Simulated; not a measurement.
These are PBE-D3(BJ)/def2-SVP values and carry that method's errors. Gas-phase values, no solvent.

Reference species: Si18H24 rod of 3 cages (neutral, multiplicity 1).

```yaml
HOMO–LUMO gap: 4.09 eV
HOMO: -6.16 eV
LUMO: -2.07 eV
dipole_moment: 0.05 D
```

After one change: the HOMO–LUMO gap rises by 0.34 eV; the HOMO drops by 0.18 eV; the LUMO rises by 0.16 eV; the dipole moment falls by 0.05 D.

**Question.** Which change was made? The new species is one of these.
(A) Si10H16 rod of 1 cage
(B) Si22H28 rod of 4 cages
(C) Si14H20 rod of 2 cages
(D) Si30H36 rod of 6 cages

**Answer.** C, Si14H20 rod of 2 cages
